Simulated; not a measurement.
Reactions of `C=CCC(F)Cl`.

Isolated molecules relaxed with PBE0-D4/def2-TZVP; ΔE leaves out vibrations. CCSD(T)/CBS adds triple-zeta CCSD(T) − MP2 to the extrapolated MP2 energy (def2 sets, frozen cores). This one scheme is used for every species, atoms too. Functionals use def2-TZVPP. B3LYP here is the variant with VWN-RPA as its local correlation; programs differ in this. Open shells (•) are unrestricted, without spin–orbit coupling. Spin–orbit coupling would lower the free atoms: a little for C, Cl, F. For Br outer-core shells are correlated without core-valence functions, so the limit isn't a true one: a few kJ/mol of doubt a bond, and 10 to 20 or more in all where bonds break to atoms. Scalar relativity is left out up to krypton. One conformer a species, not always the lowest.

| reaction | ωB97M-V (eV) | PBE0-D4 (eV) | MP2/CBS(def2) (eV) | B3LYP-D4 (eV) | CCSD(T)/CBS(def2) (eV) |
| --- | --- | --- | --- | --- | --- |
| `C=CCC(F)Cl` + `O[Si](O)(O)O` → `C=CO[Si](O)(O)O` + `CC(F)Cl` | 0.31 | 0.29 | 0.44 | 0.24 | 0.38 |
| `C=CCC(F)Cl` → `CC/C=C(\F)Cl` | 0.03 | -0.04 | 0.05 | 0.01 | 0.07 |
| `C=CCC(F)Cl` → 4 C• + Cl• + F• + 6 H• | 49.77 | 50.08 | 50.60 | 49.52 | 49.55 |
| `C=CCC(F)Cl` + H₂ → `C=CCCCl` + H–F | -0.86 | -0.91 | -1.04 | -0.86 | -0.99 |
| `C=CCC(F)Cl` + H₂ → `CC(F)Cl` + `C=C` | -0.56 | -0.55 | -0.48 | -0.57 | -0.55 |
| `C=CCC(F)Cl` + HBr → `FC(Cl)CBr` + `C=C` | 0.35 | 0.37 | 0.33 | 0.33 | 0.33 |
| `C=CCC(F)Cl` + `[SiH3]S` → `C=CCS[SiH3]` + `FCCl` | 0.29 | 0.23 | 0.24 | 0.22 | 0.27 |
| `C=CCC(F)Cl` + CH₄ → `CC(F)Cl` + `C=CC` | 0.03 | 0.02 | 0.06 | 0.03 | 0.04 |
| `C=CCC(F)Cl` → `C=CCCl` + `[CH]F` | 3.99 | 4.24 | 4.29 | 3.96 | 3.99 |
| `C=CCC(F)Cl` + H₂ → `C=CCCF` + HCl | -0.70 | -0.71 | -0.66 | -0.71 | -0.72 |

Largest T1 diagnostic: 0.018, for `[CH]F`.

Wall times of runs on species here (2 to 13 atoms): PBE0-D4/def2-TZVPP single point (20 runs), 0.05 to 5 s each on 2 to 4 threads, plus one NVIDIA H100 GPU for one of the runs; PBE0-D4/def2-TZVP vibrational analysis (17 runs), 0.15 s to 4.1 min each on 2 to 4 threads. They ran on various AMD EPYC, Arm Neoverse and Intel Xeon processors (where recorded). Some hosts and some GPUs were shared with other jobs. The program was a development build.
